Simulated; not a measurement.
A structure relaxed at r2SCAN-D4/def2-SVP, charge 0, singlet:

Cartesian coordinates in Å:
```
Ga -0.0824 -0.0870 -0.5287
C 0.9197 -1.4865 0.3999
H 0.2798 -1.9607 1.1625
H 1.7859 -1.0526 0.9255
H 1.2724 -2.2607 -0.2956
C -0.8338 1.5781 0.1702
H -0.0180 2.2501 0.4851
H -1.4532 1.3782 1.0595
H -1.4426 2.0950 -0.5846
Br -0.4278 -0.4540 -2.7936
```

(1) Give its formula, name or SMILES and point group.

(2) Summarise the bond lengths by kind (pairs closer than 1.2 times the sum of covalent radii, bridged metal pairs left out).

Results:

(1) GaMe2Br (C2H6BrGa). Point group C2 (tolerance 0.1 Å).

(2) 2 × C–Ga 1.96 Å; 1 × Br–Ga 2.32 Å; 6 × C–H 1.10 Å.

Cost: the r2SCAN-D4/def2-SVP relaxation behind this (10 atoms in its input) took 8.5 s on 4 threads of Arm Neoverse V2. The host was shared, and the program was a development build.
